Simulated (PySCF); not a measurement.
Excitations are Tamm–Dancoff values on a coarser integration grid. The basis has no diffuse functions, so Rydberg states are missing or too high.

closo-1,10-C2B8H10 (charge 0, multiplicity 1)

Computed with PBE0-D3(BJ)/def2-SVP run with PySCF 2.14.0.

| Quantity | Result |
|---|---|
| HOMO | -8.87 eV |
| dipole moment | 0.00 D |
| LUMO | -1.19 eV |
| HOMO–LUMO gap | 7.68 eV |
| S1 excitation (TDA) | 6.39 eV |
| S1 oscillator strength | 0.000 |
| brightest of the four lowest singlets (TDA) | 6.74 eV |
| vertical ionisation energy (Delta-SCF) | 10.62 eV |
| total energy | -280.6525 Ha |
| cost | roughly 5 core-minutes |

```xyz
20

C     -0.5848    -0.0734    -1.5715
C      0.5848     0.0734     1.5715
B     -1.1623    -0.8966    -0.3306
B      1.4821    -0.0444     0.2555
B      0.3154     1.3317     0.6254
B      0.5624    -1.0060    -0.9673
B     -1.0876     0.9401    -0.4441
B      0.6371     0.8307    -1.0808
B     -0.9570     0.1104     1.1559
B      0.2098    -1.2658     0.7860
H     -0.9634    -0.1209    -2.5889
H      0.9634     0.1209     2.5889
H     -2.0883    -1.6425    -0.4764
H      2.6765    -0.0878     0.3384
H      0.5310     2.4427     1.0186
H      1.0831    -1.8438    -1.6472
H     -1.9511     1.7349    -0.6853
H      1.2204     1.5336    -1.8560
H     -1.8086     0.1968     1.9940
H      0.3369    -2.3337     1.3138
```
